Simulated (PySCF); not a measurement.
H2BeO, singlet, at the geometry optimised at the base level. Base run: HF/cc-pVDZ, frequencies (PySCF).

The PySCF input:
```python
from pyscf import gto, scf
from pyscf.hessian import thermo

mol = gto.M(
    atom='''
Be   -0.777483   -0.375755    0.022103
H    -1.989824   -0.938647    0.080900
O     0.511637    0.197296   -0.067344
H     1.006662    0.863297    0.369440
''',
    basis='cc-pvdz',
    charge=0,
    spin=0,
    verbose=3,
)

mf = scf.RHF(mol)
mf.kernel()
hess = mf.Hessian().kernel()
freq = thermo.harmonic_analysis(mf.mol, hess)
print('frequencies / cm-1', freq['freq_wavenumber'].round(1))
th = thermo.thermo(mf, freq['freq_au'], 298.15, 101325)
thermo.dump_thermo(mf.mol, th)
```

The base run was repeated with changes; each row names its change, and settings that it needs were set with it.

```json
[
 {"change": "base", "lowest frequency (cm⁻¹, imaginary negative)": "379", "highest frequency (cm⁻¹)": "4294", "ZPE (kcal/mol)": "13.34", "G - E (kcal/mol)": "0.00", "S (cal/mol/K)": "54.1", "symmetry number": "1"},
 {"change": "isotope = D at atom 2", "lowest frequency (cm⁻¹, imaginary negative)": "?", "highest frequency (cm⁻¹)": "4294", "ZPE (kcal/mol)": "?", "G - E (kcal/mol)": "-", "S (cal/mol/K)": "-", "symmetry number": "-"},
 {"change": "temperature (K) = 200", "lowest frequency (cm⁻¹, imaginary negative)": "379", "highest frequency (cm⁻¹)": "4294", "ZPE (kcal/mol)": "13.34", "G - E (kcal/mol)": "5.10", "S (cal/mol/K)": "49.7", "symmetry number": "1"},
 {"change": "rotations projected out = off", "lowest frequency (cm⁻¹, imaginary negative)": "-2", "highest frequency (cm⁻¹)": "4294", "ZPE (kcal/mol)": "13.35", "G - E (kcal/mol)": "-6.57", "S (cal/mol/K)": "80.1", "symmetry number": "1"},
 {"change": "geometry = the start, not optimised at this level", "lowest frequency (cm⁻¹, imaginary negative)": "311", "highest frequency (cm⁻¹)": "4271", "ZPE (kcal/mol)": "13.12", "G - E (kcal/mol)": "0.81", "S (cal/mol/K)": "51.7", "symmetry number": "1"},
 {"change": "basis, same geometry = def2-TZVP", "lowest frequency (cm⁻¹, imaginary negative)": "478", "highest frequency (cm⁻¹)": "4229", "ZPE (kcal/mol)": "13.37", "G - E (kcal/mol)": "0.08", "S (cal/mol/K)": "53.7", "symmetry number": "1"},
 {"change": "basis, same geometry = STO-3G", "lowest frequency (cm⁻¹, imaginary negative)": "?", "highest frequency (cm⁻¹)": "?", "ZPE (kcal/mol)": "?", "G - E (kcal/mol)": "?", "S (cal/mol/K)": "?", "symmetry number": "1"},
 {"change": "temperature (K) = 1000", "lowest frequency (cm⁻¹, imaginary negative)": "379", "highest frequency (cm⁻¹)": "4294", "ZPE (kcal/mol)": "13.34", "G - E (kcal/mol)": "-44.78", "S (cal/mol/K)": "71.1", "symmetry number": "1"},
 {"change": "pressure (Pa) = 1000", "lowest frequency (cm⁻¹, imaginary negative)": "379", "highest frequency (cm⁻¹)": "4294", "ZPE (kcal/mol)": "13.34", "G - E (kcal/mol)": "-2.74", "S (cal/mol/K)": "63.3", "symmetry number": "1"}
]
```

### Question
Complete the blanks.

### Answer

- isotope = D at atom 2, lowest frequency (cm⁻¹, imaginary negative): 364
- isotope = D at atom 2, ZPE (kcal/mol): 12.19
- basis, same geometry = STO-3G, lowest frequency (cm⁻¹, imaginary negative): -763
- basis, same geometry = STO-3G, highest frequency (cm⁻¹): 4867
- basis, same geometry = STO-3G, ZPE (kcal/mol): 14.52
- basis, same geometry = STO-3G, G - E (kcal/mol): 1.32
- basis, same geometry = STO-3G, S (cal/mol/K): 52.6

Harmonic values, unscaled, for an ideal gas; the base geometry was optimised at the base level, and rows that don't name a geometry use it.
